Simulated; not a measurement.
Input (CCSD(T)/aug-cc-pVTZ):

Input:
```yaml
crystal:
  periodic: [false, false, false]
  atoms:
    - {symbol: Ge, position_ang: [0.00000000, 0.00000000, 0.00000000]}
basis:
  gaussian:
    orbitals: aug-cc-pVTZ
magnetization: {spin_polarized: true, initial_magnetization: 2}
correlation: {method: ccsd_t, electrons: outside_noble_gas}
scf: {lower_state_search: full}
```

Output:

```
Functional definition: HF
integrals: 0.04 GiB planned
375 factors; integrals over basis functions are off by at most 1.8e-4 eV
mean field: 0.12 GiB planned
mean field evaluation 1: about -56473.2243 eV, gradient 3.9e0 eV
mean field evaluation 2: about -56473.2257 eV, gradient 4.0e0 eV
mean field evaluation 4: about -56473.4541 eV, gradient 2.3e-1 eV
mean field evaluation 8: about -56473.4545 eV, gradient 1.8e-6 eV
mean field evaluation 16: about -56473.4545 eV, gradient 7.5e-2 eV
mean field evaluation 32: about -56473.4545 eV, gradient 1.8e-6 eV
mean field evaluation 64: about -56405.1885 eV, gradient 5.7e1 eV
mean field evaluation 96: about -56473.4545 eV, gradient 6.0e-4 eV
mean field -56473.45452960 eV, -2075.3611748803 hartree, gradient 2.0e-6 eV, S^2 2.011261; 6 other end points of the search recorded, 0 dependent functions left out
14 core orbitals not correlated
reference -56473.45452960 eV, -2075.3611748803 hartree; 3, 1 occupied and 42, 44 virtual orbitals, 375 factors
second order -1.37909754 eV of doubles, -0.00000000 eV of singles
coupled cluster: 0.10 GiB planned
cycle   1  -1.66198990 eV  change   -2.8e-1 eV  update   4.8e-2
cycle   2  -1.77423677 eV  change   -1.1e-1 eV  update   1.8e-2
cycle   3  -1.78167182 eV  change   -7.4e-3 eV  update   4.5e-3
cycle   4  -1.78277427 eV  change   -1.1e-3 eV  update   9.5e-4
cycle   5  -1.78245903 eV  change    3.2e-4 eV  update   1.8e-4
cycle   6  -1.78261098 eV  change   -1.5e-4 eV  update   3.9e-5
cycle   7  -1.78256897 eV  change    4.2e-5 eV  update   8.2e-6
cycle   8  -1.78257389 eV  change   -4.9e-6 eV  update   1.6e-6
cycle   9  -1.78257471 eV  change   -8.2e-7 eV  update   3.5e-7
perturbative correction -0.05298906 eV, -0.0019473122 hartree
Total energy: -56475.29009337 eV, -2075.4286306048 hartree
```
